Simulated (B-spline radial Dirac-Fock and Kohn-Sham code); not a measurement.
Electron momentum distribution of Pa⁸⁸⁺: Compton profiles

System: protactinium as Pa⁸⁸⁺, [He] 2s1.

Calculated with a radial atomic solver, using the impulse approximation on Dirac-Fock orbitals of the configuration average with a finite nucleus. pz is in atomic units of momentum; subshell profiles are per electron, for a selection of subshells; open shells are spread over both j values by their weights.

```
 pz   J total   J 1s1/2   J 2s1/2
  0   0.04071   0.00751    0.0257
1.4   0.04056   0.00751    0.0255
2.1   0.04038   0.00750    0.0254
  3   0.04004   0.00749    0.0251
4.4   0.03929   0.00747    0.0243
6.4   0.03780   0.00743    0.0229
9.3   0.03493   0.00734    0.0203
 14   0.02936   0.00712    0.0151
 20   0.02244   0.00675   0.00895
 29   0.01526   0.00603   0.00321
 42   0.01054   0.00485  0.000853
 62  0.007037   0.00318  0.000673
 90  0.003737   0.00165  0.000446
130  0.001491  0.000659  0.000174
```

J(0) = 0.04071. The 2s1/2 subshell gives the largest part, 63 %.

Mean momentum ⟨p⟩ by subshell (a.u.): 1s1/2 109, 2s1/2 40.9.
